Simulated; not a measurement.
One composition, many first guesses: [SbH2]+. Multiplicity 1 throughout.

Level of theory: frozen-core CCSD(T)/def2-TZVP with def2 ECPs, restricted as run.

```json
[
 {"": "A", "start": "bent 90", "first stationary point": "minimum", "final structure": "same bonds, bent, 91°", "point group": "C2v", "ΔE (kcal/mol)": "0.0"},
 {"": "B", "start": "bent 120", "first stationary point": "minimum", "final structure": "same bonds, bent, 91°", "point group": "C2v", "ΔE (kcal/mol)": "0.0"},
 {"": "C", "start": "bent 150", "first stationary point": "minimum", "final structure": "same bonds, bent, 91°", "point group": "C2v", "ΔE (kcal/mol)": "0.0"},
 {"": "D", "start": "linear", "first stationary point": "saddle of order 2 (D∞h; linear; against the end: H–Sb 1.65 against 1.70 Å; sorted bond angles differing by up to 89°)", "final structure": "same bonds, bent, 91°", "point group": "C2v", "ΔE (kcal/mol)": "0.0"}
]
```

A symmetric start tends to keep its symmetry and may stop on a saddle point; such points were followed down their imaginary modes. ΔE is the electronic energy of the final structure above the lowest one found. Bonds are judged by distance (1.2 times the sum of covalent radii, 1.32 for bridging hydrogen, 1.5 where pieces are held stiffly; atoms across a flat four-ring of two O, N, S or halogen bridges, and doubly bridged s-block atoms, are not joined). A few starts can't show that the lowest structure is among them.
The log notes that the restricted HF determinant, a minimum among restricted ones, is lowered by spin polarisation, as is common in HF with low-lying triplets, stretched bonds or diradicals. Frozen orbitals beyond the core potentials: 4.
D: Runs at its linear first point give bends that are not degenerate, as for one component of a Π or Δ state.
